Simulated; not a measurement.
One change: `C=C[SiH2][SnH3]` becomes `C=C[SiH2]I`.

PBE0-D4/def2-TZVP geometries, multiplicity 1. Each molecule was computed in one conformer, which needn't be the lowest.

Elements past krypton have def2 core potentials.  Spin–orbit coupling is left out; it splits and shifts lone-pair levels of the heavy atoms by tenths of an eV.

```tsv
property	`C=C[SiH2][SnH3]`
size of the dipole moment (ωB97M-V/def2-TZVPP) / D	1.11
LUMO energy (ωB97M-V/def2-TZVPP) / eV	1.17
HOMO–LUMO gap (B3LYP/def2-TZVPP) / eV	6.25
HOMO energy (PBE/def2-TZVPP) / eV	-6.41
HOMO energy (ωB97M-V/def2-TZVPP) / eV	-9.41
HOMO–LUMO gap (PBE0/def2-TZVPP) / eV	6.65
```

Task: What does the change do to each property? (Best estimate.)

Result: The calculation gave: 
| property | `C=C[SiH2]I` | shift |
| --- | --- | --- |
| size of the dipole moment (ωB97M-V/def2-TZVPP) / D | 2.04 | 0.93 |
| LUMO energy (ωB97M-V/def2-TZVPP) / eV | 0.84 | -0.33 |
| HOMO–LUMO gap (B3LYP/def2-TZVPP) / eV | 5.94 | -0.31 |
| HOMO energy (PBE/def2-TZVPP) / eV | -6.40 | 0.01 |
| HOMO energy (ωB97M-V/def2-TZVPP) / eV | -9.64 | -0.23 |
| HOMO–LUMO gap (PBE0/def2-TZVPP) / eV | 6.38 | -0.27 |

With PBE0 the HOMO falls by 0.11 eV and the LUMO falls by 0.38 eV, so the gap narrows by about 0.27 eV. PBE moves the HOMO by 0.01 eV and ωB97M-V by -0.23 eV. Dipoles are sizes alone; their direction can turn.

B3LYP here is the variant with VWN-RPA as its local correlation; programs differ in this.

Positive LUMOs are unbound, so they and the gaps depend on the basis.

Wall times of runs on species here (9 to 12 atoms): PBE0-D4/def2-TZVPP single point (2 runs), 2.3 to 2.6 s each; wB97M-V/def2-TZVPP single point (2 runs), 7 to 10 s each; B97M-V/def2-TZVPP single point, 9 s; PBE0-D4/def2-TZVP relaxation (2 runs), 23 to 30 s each; PBE0-D4/def2-TZVP vibrational analysis, 1.8 min. They ran on 4 threads of Arm Neoverse V1 or Intel Xeon 6975P-C (where recorded). Some hosts were shared, so the times are rough. The program was a development build.
